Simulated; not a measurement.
Reactions of `[NH2][InH][SnH2][OH]`.

Gas-phase electronic energies from the program, PBE0-D4/def2-TZVP geometries. CCSD(T)/CBS is the MP2 limit (def2-TZVPP, def2-QZVPP) plus CCSD(T) − MP2 in def2-TZVPP, frozen cores. This one scheme is used for every species. Functionals use def2-TZVPP. No spin–orbit coupling; open shells (•) take unrestricted orbitals. def2 core potentials past Kr. For Br, In, Sn outer-core shells are correlated without core-valence functions, which leaves a few kJ/mol of doubt a bond. Scalar relativity is left out up to krypton. Each species was taken in one conformer, which may not be the lowest.

```json
{"reaction": "`[NH2][InH][SnH2][OH]` + NH₃ → `[NH2][SnH2][OH]` + `[NH2][InH2]`", "B2PLYP (kcal/mol)": "19.0", "ωB97X-V (kcal/mol)": "17.2", "HF/CBS(def2) (kcal/mol)": "16.6", "CCSD(T)/CBS(def2) (kcal/mol)": "19.5"}
{"reaction": "`[NH2][InH][SnH2][OH]` + HBr → `[NH2][InH][Br]` + `[OH][SnH3]`", "B2PLYP (kcal/mol)": "-16.1", "ωB97X-V (kcal/mol)": "-17.5", "HF/CBS(def2) (kcal/mol)": "-22.5", "CCSD(T)/CBS(def2) (kcal/mol)": "-15.4"}
{"reaction": "`[NH2][InH][SnH2][OH]` + HCl → `[OH][SnH2][Cl]` + `[NH2][InH2]`", "B2PLYP (kcal/mol)": "-5.9", "ωB97X-V (kcal/mol)": "-7.8", "HF/CBS(def2) (kcal/mol)": "-11.1", "CCSD(T)/CBS(def2) (kcal/mol)": "-4.9"}
{"reaction": "`[NH2][InH][SnH2][OH]` → `[NH2][InH]`• + `[OH][SnH2]`•", "B2PLYP (kcal/mol)": "55.4", "ωB97X-V (kcal/mol)": "60.7", "HF/CBS(def2) (kcal/mol)": "39.9", "CCSD(T)/CBS(def2) (kcal/mol)": "63.1"}
{"reaction": "`[NH2][InH][SnH2][OH]` + H₂ → `[OH][SnH3]` + `[NH2][InH2]`", "B2PLYP (kcal/mol)": "13.2", "ωB97X-V (kcal/mol)": "11.4", "HF/CBS(def2) (kcal/mol)": "7.2", "CCSD(T)/CBS(def2) (kcal/mol)": "15.4"}
{"reaction": "`[NH2][InH][SnH2][OH]` + CH₃OH → `C[O][SnH2][OH]` + `[NH2][InH2]`", "B2PLYP (kcal/mol)": "12.7", "ωB97X-V (kcal/mol)": "10.9", "HF/CBS(def2) (kcal/mol)": "10.3", "CCSD(T)/CBS(def2) (kcal/mol)": "13.0"}
{"reaction": "`[NH2][InH][SnH2][OH]` + `BBr` → `[NH2][InH][Br]` + `[BH2][SnH2][OH]`", "B2PLYP (kcal/mol)": "8.5", "ωB97X-V (kcal/mol)": "6.4", "HF/CBS(def2) (kcal/mol)": "2.4", "CCSD(T)/CBS(def2) (kcal/mol)": "8.1"}
{"reaction": "`[NH2][InH][SnH2][OH]` + NH₃ → `[NH2][InH][NH2]` + `[OH][SnH3]`", "B2PLYP (kcal/mol)": "16.8", "ωB97X-V (kcal/mol)": "15.4", "HF/CBS(def2) (kcal/mol)": "15.1", "CCSD(T)/CBS(def2) (kcal/mol)": "17.1"}
{"reaction": "`[NH2][InH][SnH2][OH]` + HCl → `[NH2][InH][Cl]` + `[OH][SnH3]`", "B2PLYP (kcal/mol)": "-12.0", "ωB97X-V (kcal/mol)": "-13.6", "HF/CBS(def2) (kcal/mol)": "-18.0", "CCSD(T)/CBS(def2) (kcal/mol)": "-10.8"}
{"reaction": "`[NH2][InH][SnH2][OH]` + CH₃OH → `C[O][InH][NH2]` + `[OH][SnH3]`", "B2PLYP (kcal/mol)": "11.9", "ωB97X-V (kcal/mol)": "10.6", "HF/CBS(def2) (kcal/mol)": "11.2", "CCSD(T)/CBS(def2) (kcal/mol)": "12.3"}
```

Largest T1 diagnostic: 0.019, for `[NH2][InH]`•.

Wall times of runs on species here (2 to 10 atoms): PBE0-D4/def2-TZVPP single point (19 runs), 0.05 to 4.5 s each on 2 to 4 threads; wB97X-V/def2-TZVPP single point (19 runs), 0.15 to 11 s each on 2 to 4 threads; MP2/def2-QZVPP single point (12 runs), 5.5 to 23 s each on 2 to 4 threads, plus one NVIDIA H100 GPU for one of the runs; CCSD(T)/def2-TZVPP single point (19 runs), 0.1 s to 6.6 min each on 2 to 4 threads, plus one NVIDIA H100 GPU for 2 of the runs; PBE0-D4/def2-TZVP relaxation (19 runs), 0.15 s to 2.2 min each on 2 to 4 threads, plus one NVIDIA H100 GPU for one of the runs; PBE0-D4/def2-TZVP vibrational analysis (18 runs), 0.15 s to 3.1 min each on 2 to 4 threads. They ran on various AMD EPYC and Arm Neoverse processors (where recorded). Some hosts and some GPUs were shared, so the times are rough. The program was a development build.
